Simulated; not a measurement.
Computed with an electronic-structure code on PBE0-D4/def2-TZVP structures; ΔE is electronic, products minus reactants. CCSD(T)/CBS adds triple-zeta CCSD(T) − MP2 to the extrapolated MP2 energy (def2 sets, frozen cores). DFT in def2-TZVPP. One conformer a species, not always the lowest.

Reaction (redistribution): `[SiH3]C1[SiH2]S1` + `CO[SiH2]O[SiH3]` → `[SiH3]O[SiH2]O[SiH3]` + `CC1[SiH2]S1`

```
        level  ΔE (kJ/mol)
      BLYP-D4       -144.3
       B97M-V       -151.9
   r2SCANh-D4       -150.7
     PBE-QIDH       -151.4
         PBE0       -144.5
        BHLYP       -157.8
  HF/def2-SVP       -150.8
MP2/CBS(def2)       -157.8
```

Task: What does CCSD(T)/CBS give? (Best estimate.)

Result: The calculation gave: -152.3 kJ/mol. The listed levels differ from it by 8.0, 0.4, 1.6, 0.9, 7.8, -5.5, 1.5, -5.5 kJ/mol.

Largest T1 diagnostic among the species: 0.013.

Leaving LDA and LC-ωPBE aside and taking each functional with its dispersion term where it has one, the values, not all of them listed here, spread over 19.3 kJ/mol, from BHLYP-D4 to revPBE-D4. From BLYP to BHLYP (50 % exact exchange), in def2-TZVPP and without D4, ΔE moves by −11.8 kJ/mol. In def2-TZVPP, CCSD(T) changes the Hartree–Fock value by +12.8 kJ/mol (the triples alone add +2.7 kJ/mol) and MP2 changes it by +7.3 kJ/mol.

CCSD(T)/CBS has its own doubt, a few kJ/mol and more with outer-core shells, so smaller differences from it don't rank the levels.

Wall-clock times of runs on species here (10 to 13 atoms): BLYP-D4/def2-TZVPP single point (4 runs), 2.4 to 3.8 s each; BHLYP-D4/def2-TZVPP single point (4 runs), 4.4 to 6 s each; r2SCANh-D4/def2-TZVPP single point (4 runs), 7.5 to 10 s each; CCSD(T)/def2-TZVPP single point (4 runs), 1.7 to 8.6 min each. They ran on 2 to 4 threads of Arm Neoverse V1. The hosts were shared with other jobs. The program was a development build.
